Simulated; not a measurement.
A nudged elastic band was laid between two geometries of Cl2H2Si + H2O (8 atoms, charge 0, multiplicity 1).

Theory: RKS PBE-D4/6-31G*.

| Item | Value |
| --- | --- |
| movable images | 9 |
| climbing image | yes |
| spring | 5.0 eV/Å² |
| optimiser | quadratic models (default) |
| start path | through a guess of the saddle point |
| force threshold | 0.05 eV/Å |
| iteration limit | 60 |
| end points | relaxed |

Image 0:

```xyz
8
Properties=species:S:1:pos:R:3
Si 0.370 0.041 -0.101
H 0.471 0.319 1.353
H 1.694 0.142 -0.783
Cl -0.842 1.431 -1.064
Cl -0.275 -1.904 -0.465
O -2.194 -0.121 1.434
H -2.689 0.475 0.836
H -2.430 -1.013 1.108
```

Image 10:

```xyz
8
Properties=species:S:1:pos:R:3
Si -0.122 -0.387 -0.762
H -1.672 1.150 3.317
H 1.310 -0.457 -0.391
Cl -0.563 1.486 -1.525
Cl -0.534 -1.777 -2.239
O -0.980 -0.699 0.619
H -1.954 -0.693 0.543
H -1.377 0.747 2.756
```

**Question.** What changes between the two ends?

**Answer.** Bonds broken: Si1–H2, O6–H8. Bonds formed: Si1–O6, H2–H8. Cl2H2Si + H2O becomes Cl2H2OSi + H2.

**Question.** What energy profile does the band end with?

**Answer.** It converged. The highest image is number 4 of 0 to 10, 1.37 eV above the first end and 2.20 eV above the last; the last end lies 0.83 eV below the first. Neighbouring images differ by up to 1.6 eV, so the band resolves the path poorly. A vibrational analysis at the climbing image gives one clearly imaginary mode, 1268i cm⁻¹: a first-order saddle point. The orbitals stay closed-shell, which can raise the energy where a bond breaks towards radicals; this wasn't checked here.

```json
{"image": "0", "path coordinate (Å)": "0.00", "energy (eV)": "0.00", "Si1–H2 (Å)": "1.48", "O6–H8 (Å)": "0.98", "Si1–O6 (Å)": "2.99"}
{"image": "1", "path coordinate (Å)": "1.25", "energy (eV)": "0.04", "Si1–H2 (Å)": "1.48", "O6–H8 (Å)": "0.98", "Si1–O6 (Å)": "3.02"}
{"image": "2", "path coordinate (Å)": "2.50", "energy (eV)": "0.11", "Si1–H2 (Å)": "1.49", "O6–H8 (Å)": "0.98", "Si1–O6 (Å)": "3.17"}
{"image": "3", "path coordinate (Å)": "3.75", "energy (eV)": "0.55", "Si1–H2 (Å)": "1.50", "O6–H8 (Å)": "0.98", "Si1–O6 (Å)": "2.69"}
{"image": "4", "path coordinate (Å)": "5.01", "energy (eV)": "1.37", "Si1–H2 (Å)": "1.72", "O6–H8 (Å)": "1.16", "Si1–O6 (Å)": "1.87"}
{"image": "5", "path coordinate (Å)": "5.91", "energy (eV)": "-0.27", "Si1–H2 (Å)": "2.41", "O6–H8 (Å)": "1.86", "Si1–O6 (Å)": "1.68"}
{"image": "6", "path coordinate (Å)": "6.81", "energy (eV)": "-0.73", "Si1–H2 (Å)": "3.14", "O6–H8 (Å)": "2.40", "Si1–O6 (Å)": "1.66"}
{"image": "7", "path coordinate (Å)": "7.71", "energy (eV)": "-0.82", "Si1–H2 (Å)": "3.67", "O6–H8 (Å)": "2.73", "Si1–O6 (Å)": "1.65"}
{"image": "8", "path coordinate (Å)": "8.61", "energy (eV)": "-0.82", "Si1–H2 (Å)": "4.04", "O6–H8 (Å)": "2.69", "Si1–O6 (Å)": "1.65"}
{"image": "9", "path coordinate (Å)": "9.51", "energy (eV)": "-0.83", "Si1–H2 (Å)": "4.45", "O6–H8 (Å)": "2.62", "Si1–O6 (Å)": "1.66"}
{"image": "10", "path coordinate (Å)": "10.41", "energy (eV)": "-0.83", "Si1–H2 (Å)": "4.63", "O6–H8 (Å)": "2.61", "Si1–O6 (Å)": "1.66"}
```

**Question.** What is the geometry of the highest image?

**Answer.** 
```xyz
8
Properties=species:S:1:pos:R:3
Si -0.333 0.036 -0.110
H -0.214 0.895 1.375
H 0.969 -0.618 0.196
Cl -0.320 1.811 -1.180
Cl -0.996 -1.344 -1.605
O -1.829 -0.354 0.938
H -2.047 -1.307 1.071
H -1.124 0.252 1.633
```

Time of the run: 11 min on 1 thread of Arm Neoverse V1, on a shared host, peak memory 0.13 GiB.
